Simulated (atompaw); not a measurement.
## What one change does to a pseudopotential (Np (Z = 93), PAW (atompaw))

```json
{
 "Element": "Np",
 "Generator": "atompaw 4.2.0.5",
 "Type": "PAW",
 "Functional": "PBEsol",
 "Relativity": "scalar-relativistic",
 "Frozen core": "[Xe] 4f14 5d10 6s2",
 "Valence charge": "13",
 "Reference configuration": "5f4 6p6 6d1 7s1.5 7p0.5",
 "Partial waves": "7s (bound): rc 3.00 bohr; 7s channel at 0.4 Ry: rc 3.00 bohr; 6p (bound): rc 2.50 bohr; 7p (bound): rc 3.00 bohr; 6d (bound): rc 3.00 bohr; 6d channel at 0.25 Ry: rc 3.00 bohr; 5f (bound): rc 1.55 bohr; 5f channel at 0.15 Ry: rc 1.55 bohr",
 "Local potential": "bessel scheme, radius 2.30 bohr",
 "Core correction": "smooth core density matched at 1.95 bohr",
 "Augmentation charge": "gaussian compensation charge, radius 2.85 bohr; PAW radius 3.00 bohr; waves and projectors: custom rrkj vanderbiltortho"
}
```

All-electron outer shells of the reference configuration (PBEsol, scalar-relativistic, ld1.x):

```json
{"shell": "5d", "level (eV)": "-105.35", "outermost node (bohr)": "0.42", "outermost maximum (bohr)": "0.78"}
{"shell": "6s", "level (eV)": "-50.77", "outermost node (bohr)": "0.76", "outermost maximum (bohr)": "1.32"}
{"shell": "6p", "level (eV)": "-24.76", "outermost node (bohr)": "0.87", "outermost maximum (bohr)": "1.58"}
{"shell": "5f", "level (eV)": "-5.03", "outermost node (bohr)": "0.43", "outermost maximum (bohr)": "1.02"}
{"shell": "7s", "level (eV)": "-4.80", "outermost node (bohr)": "1.71", "outermost maximum (bohr)": "3.38"}
{"shell": "6d", "level (eV)": "-2.86", "outermost node (bohr)": "1.05", "outermost maximum (bohr)": "2.35"}
{"shell": "7p", "level (eV)": "-1.48", "outermost node (bohr)": "2.17", "outermost maximum (bohr)": "4.85"}
```

Change: reference 5f4 6p6 6d1 7s2 7p0.

Cutoffs: the cutoffs (Ry, on a coarse ladder) from which the occupation-weighted sum of valence levels, in a spherical-Bessel basis at the reference potential, stays within 10 and 1 mRy of its value at 400 Ry; they do not see the model core or the augmentation charge, which bear on the density cutoff.

Problem. What does the change do?

Solution. The potential gets neither clearly harder nor softer (55 Ry and 90 Ry → 55 Ry and 90 Ry); both files keep a bound ghost (s).

| quantity | base | changed |
| --- | --- | --- |
| cutoff, loose | 55 Ry | 55 Ry |
| cutoff, tight | 90 Ry | 90 Ry |
| loose cutoff by channel (10 mRy a level) | s 6 Ry, p 12 Ry, d 8 Ry, f 50 Ry | s 6 Ry, p 10 Ry, d 8 Ry, f 50 Ry |
| bound ghosts | s | s |
| s: phases at 3.02 bohr within 0.05 rad from the reference energy up to (Ry; the scan ends near 5) | 3.3 | 3.3 |
| p: phases at 3.02 bohr within 0.05 rad from the reference energy up to (Ry; the scan ends near 5) | 0.9 | 1.0 |
| d: phases at 3.02 bohr within 0.05 rad from the reference energy up to (Ry; the scan ends near 5) | 2.6 | 2.7 |
| f: phases at 3.02 bohr within 0.05 rad from the reference energy up to (Ry; the scan ends near 5) | to the end of the scan | to the end of the scan |
| lowest overlap eigenvalue by channel | s 0.63, p 0.08, d 0.71, f 0.99 | s 0.64, p 0.08, d 0.72, f 0.99 |

 A true bound ghost makes a file unfit for plane-wave use even where its test errors are small: the radial tests pick states by their node count and pass the ghost by. The cutoffs see the waves, projectors and local potential, not the compensation charge or the core.

The phases are scanned on a grid, which can step over a narrow ghost, so a range of agreement may be shorter than given.

Time and hardware: of two timed runs behind this, the shorter took 23 s of wall time and the longer 26 s, on one thread (processor not recorded).
